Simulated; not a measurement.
The numbers below are computed, except where a source is named.
Ti, configuration [Ar] 3d2 4s1 4d1 (not the ground configuration).

Level of theory: scalar-relativistic Kohn-Sham, PBE, spin-polarised, spherical densities, point nucleus; open shells are filled with parallel spins first (a radial shooting solver on a logarithmic mesh with Libxc functionals).

Energy parts (Ry):
| part | energy |
|---|---|
| total | -1706.81887 |
| kinetic | 1721.22906 |
| electron-nucleus | -4052.06559 |
| Hartree | 707.77546 |
| exchange-correlation | -83.75779 |

Orbitals (lengths in bohr, moments of r in powers of bohr; <r^-3> diverges for s and p1/2; r(max) is where P^2 peaks; r(90%) holds 90 % of the orbital's charge):
orbital	occ.	eigenvalue (Ry)	<r>	<r^-3>	r(90%)	r(max)
1s up	1	-358.1399	0.06959	-	0.124	0.04555
1s down	1	-358.1383	0.06959	-	0.124	0.04555
2s up	1	-39.75735	0.3250	-	0.505	0.2689
2s down	1	-39.71445	0.3248	-	0.505	0.2688
2p up	3	-32.94196	0.2900	264.5	0.477	0.2196
2p down	3	-32.90841	0.2897	264.9	0.476	0.2195
3s up	1	-4.94893	1.008	-	1.51	0.8698
3s down	1	-4.80782	1.007	-	1.51	0.8696
3p up	3	-3.20295	1.087	30.28	1.68	0.9026
3p down	3	-3.06065	1.085	30.31	1.67	0.9021
3d up	2	-0.64972	1.520	2.010	2.65	0.9805
4s up	1	-0.57332	3.179	-	4.71	2.732
3d down	0	-0.50131	1.498	2.046	2.60	0.9776
4p up	0	-0.29722	4.057	2.106	6.18	3.334
5s up	0	-0.11337	9.038	-	12.8	8.406
4d up	1	-0.05769	9.525	0.04670	14.3	8.682

The highest occupied level is 4d up at -0.785 eV. The configuration is held as typed, so some empty levels lie below it. Spin moment in Bohr magnetons: 4. Summed over all electrons, <r^2> = 133.2 bohr^2, which gives a Langevin (diamagnetic) susceptibility term of -105 x 10^-6 cm^3/mol. The density falls to 0.001 e/bohr^3 at r = 4.31 bohr.

Timing: the run behind this needed 0.22 s of wall time on one thread (processor not recorded).
